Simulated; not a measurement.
C$_{4}$H$_{13}$N$_{2}$Si (SMILES CC(C)(C)N[SiH2][NH]), doublet, at a GFN2-xTB geometry, with bond 14-4 at 1.25 times its length; the program with PBE/STO-3G.

Input for the program:
Input:
```yaml
crystal:
  periodic: [false, false, false]
  atoms:
    - {symbol: C, position_ang: [-1.43929946, -0.60210120, -1.25874826]}
    - {symbol: C, position_ang: [-1.11452609, 0.20299093, -0.00210525]}
    - {symbol: C, position_ang: [-1.97587689, 1.47610705, 0.02691534]}
    - {symbol: C, position_ang: [-1.42085974, -0.63418313, 1.25117763]}
    - {symbol: N, position_ang: [0.26488671, 0.60490912, -0.02862849]}
    - {symbol: Si, position_ang: [1.65063037, -0.40958775, -0.38545330]}
    - {symbol: N, position_ang: [2.72299624, -0.15477223, 0.86701315]}
    - {symbol: H, position_ang: [-1.14453952, -0.04278405, -2.14260525]}
    - {symbol: H, position_ang: [-0.90836043, -1.54938180, -1.25735933]}
    - {symbol: H, position_ang: [-2.50650997, -0.80396194, -1.30865345]}
    - {symbol: H, position_ang: [-3.03191333, 1.21875563, 0.02313012]}
    - {symbol: H, position_ang: [-1.76524936, 2.05933086, 0.92126911]}
    - {symbol: H, position_ang: [-1.76120123, 2.08994003, -0.84471760]}
    - {symbol: H, position_ang: [-0.65460843, -1.75582765, 1.25296677]}
    - {symbol: H, position_ang: [-2.47017268, -0.91815535, 1.27051360]}
    - {symbol: H, position_ang: [-1.19386753, -0.06451951, 2.14963564]}
    - {symbol: H, position_ang: [0.45383763, 1.28877014, 0.69041255]}
    - {symbol: H, position_ang: [1.23426674, -1.81697012, -0.24123353]}
    - {symbol: H, position_ang: [1.90490639, -0.13726150, -1.80647459]}
    - {symbol: H, position_ang: [3.67602941, 0.13412487, 0.71769085]}
basis:
  gaussian:
    orbitals: STO-3G
hamiltonian:
  xc: pbe
magnetization: {spin_polarized: true, initial_magnetization: 1}
scf: {lower_state_search: standard}
```

It wrote (shortened):

```
Functional definition: PBE
706 factors; integrals over basis functions are off by at most 4.2e-5 eV
mean field evaluation 1: about -15012.7352 eV, gradient 2.8e1 eV
mean field evaluation 2: about -14948.2991 eV, gradient 1.0e2 eV
mean field evaluation 4: about -15018.7731 eV, gradient 4.8e0 eV
mean field evaluation 8: about -15018.9616 eV, gradient 1.4e-1 eV
mean field evaluation 16: about -15018.7701 eV, gradient 9.4e-5 eV
mean field -15018.77012422 eV, -551.9296219769 hartree, gradient 1.8e-5 eV, S^2 0.752694; 1 other end points of the search recorded, 0 dependent functions left out
reference -15018.77015477 eV, -551.9296230999 hartree; 33, 32 occupied and 19, 20 virtual orbitals, 706 factors
Total energy: -15018.77015477 eV, -551.9296230999 hartree
```
